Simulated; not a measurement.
A set of 12 reactions (redistribution), with CCSD(T)/CBS values in kJ/mol:

| reaction | ΔE |
| --- | --- |
| `C[Si](C)(F)BF` + `BN[SiH3]` → `FBN[SiH3]` + `B[Si](C)(C)F` | -0.3 |
| `N#[C][In]([Cl])[Cl]` + `OB(F)F` → `[OH][In]([Cl])[Cl]` + `N#CB(F)F` | 101.1 |
| `N[SiH](F)CO` + `N[SiH2]S[SiH](N)F` → `N[Si@@H](F)S[Si@@H](N)F` + `N[SiH2]CO` | 5.5 |
| `NCB(O)[SeH]` + `NN[SiH3]` → `NB(O)[SeH]` + `NCN[SiH3]` | -226.8 |
| `Cl[CH2][GeH2][SeH]` + `CO[SiH](N)Cl` → `C[O][GeH2][SeH]` + `N[SiH](Cl)CCl` | 59.7 |
| `[MgH][Cl]` + `CO[Si](N)(F)Cl` → `[NH2][MgH]` + `CO[Si](F)(Cl)Cl` | 123.0 |
| `C[SiH2]B(C)C` + `[OH][GeH2][CH2]Cl` → `CB(C)CCl` + `C[SiH2][GeH2][OH]` | -53.7 |
| `N[SiH2]CCl` + `[GeH3][SnH3]` → `ClC[SiH2][GeH3]` + `[NH2][SnH3]` | 92.4 |
| `C[O][GeH]([Cl])[O][SiH3]` + `CSP` → `C[O][GeH]([Cl])[S]C` + `[SiH3]OP` | 26.3 |
| `[SiH3]CC[SiH2][SiH2][GaH2]` + `O[SiH3]` → `[SiH3][SiH2][GaH2]` + `O[SiH2]CC[SiH3]` | 15.9 |
| `[NH2][InH][NH2]` + `CC(C)[O][GeH2][F]` → `CC(C)[O][InH][NH2]` + `[NH2][GeH2][F]` | -0.1 |
| `NB(N)F` + `[SH][Al]([SH])[Cl]` → `NB(F)S` + `[NH2][Al]([SH])[Cl]` | 53.5 |

Computed with an electronic-structure code on PBE0-D4/def2-TZVP structures; ΔE is electronic, products minus reactants. CCSD(T)/CBS is the MP2 limit (def2-TZVPP, def2-QZVPP) plus CCSD(T) − MP2 in def2-TZVPP, frozen cores. This one scheme is used for every species. DFT in def2-TZVPP. B3LYP here is the variant with VWN-RPA as its local correlation; programs differ in this. def2 core potentials past Kr. For Ga, Ge, In, Mg, Se, Sn outer-core shells are correlated without core-valence functions, which leaves a few kJ/mol of doubt a bond. Scalar relativity is left out up to krypton. One conformer a species, not always the lowest. Close contacts that the SMILES don't draw, and that count in the energies: H···Ga 2.03 Å in `[SiH3]CC[SiH2][SiH2][GaH2]`.

Task: Give the mean, mean absolute and largest difference (level minus CCSD(T)/CBS, kJ/mol) for: PBE-D4, PBE0-D4, B3LYP-D4, ωB97X-V, ωB97M-V, B2PLYP, PBE, B3LYP, HF/def2-TZVPP, CCSD/def2-TZVPP, CCSD(T)/def2-TZVPP, HF/def2-QZVPP, MP2/def2-QZVPP, SCS-MP2/def2-QZVPP. (An estimate is asked.)

Result: the program gave:
```json
{"level": "PBE-D4", "mean": "-2.0", "mean absolute": "6.0", "largest": "17.8"}
{"level": "PBE0-D4", "mean": "0.5", "mean absolute": "2.5", "largest": "7.8"}
{"level": "B3LYP-D4", "mean": "-0.6", "mean absolute": "2.8", "largest": "6.0"}
{"level": "ωB97X-V", "mean": "0.0", "mean absolute": "2.7", "largest": "7.2"}
{"level": "ωB97M-V", "mean": "0.4", "mean absolute": "2.7", "largest": "5.6"}
{"level": "B2PLYP", "mean": "-1.5", "mean absolute": "2.8", "largest": "-13.6"}
{"level": "PBE", "mean": "-3.1", "mean absolute": "6.9", "largest": "17.3"}
{"level": "B3LYP", "mean": "-2.2", "mean absolute": "4.9", "largest": "-23.1"}
{"level": "HF/def2-TZVPP", "mean": "1.6", "mean absolute": "11.4", "largest": "-34.6"}
{"level": "CCSD/def2-TZVPP", "mean": "0.8", "mean absolute": "2.6", "largest": "11.4"}
{"level": "CCSD(T)/def2-TZVPP", "mean": "0.4", "mean absolute": "1.9", "largest": "8.1"}
{"level": "HF/def2-QZVPP", "mean": "1.5", "mean absolute": "11.4", "largest": "-35.2"}
{"level": "MP2/def2-QZVPP", "mean": "-0.2", "mean absolute": "1.9", "largest": "-7.8"}
{"level": "SCS-MP2/def2-QZVPP", "mean": "-0.7", "mean absolute": "1.5", "largest": "-4.9"}
```

The largest T1 diagnostic in the set is 0.015, for `[NH2][InH][NH2]` (customary mark 0.02).

CCSD(T)/CBS is a level of theory with its own doubt, and the functionals carry their triple-zeta basis error, so these figures describe this set and don't rank the functionals.

Wall-clock times of runs on species here (3 to 19 atoms): PBE-D4/def2-TZVPP single point (48 runs), 0.4 to 17 s each on 2 to 4 threads, plus one NVIDIA H100 GPU for 8 of the runs; B3LYP-D4/def2-TZVPP single point (48 runs), 0.55 to 25 s each on 2 to 4 threads, plus one NVIDIA H100 GPU for 8 of the runs; wB97X-V/def2-TZVPP single point (48 runs), 1.2 to 35 s each on 2 to 4 threads, plus one NVIDIA H100 GPU for 8 of the runs; CCSD(T)/def2-QZVPP single point (5 runs), 6 to 68 s each on 2 to 4 threads, plus one NVIDIA H100 GPU for 2 of the runs; PBE0-D4/def2-TZVP relaxation (48 runs), 1.7 s to 4 min each on 2 to 4 threads, plus one NVIDIA H100 GPU for 10 of the runs; PBE0-D4/def2-TZVP vibrational analysis (35 runs), 3.8 s to 5.6 min each on 2 to 4 threads, plus one NVIDIA H100 GPU for 4 of the runs. They ran on various AMD EPYC, Arm Neoverse and Intel Xeon processors (where recorded). Some hosts and some GPUs were shared, and the program was a development build.
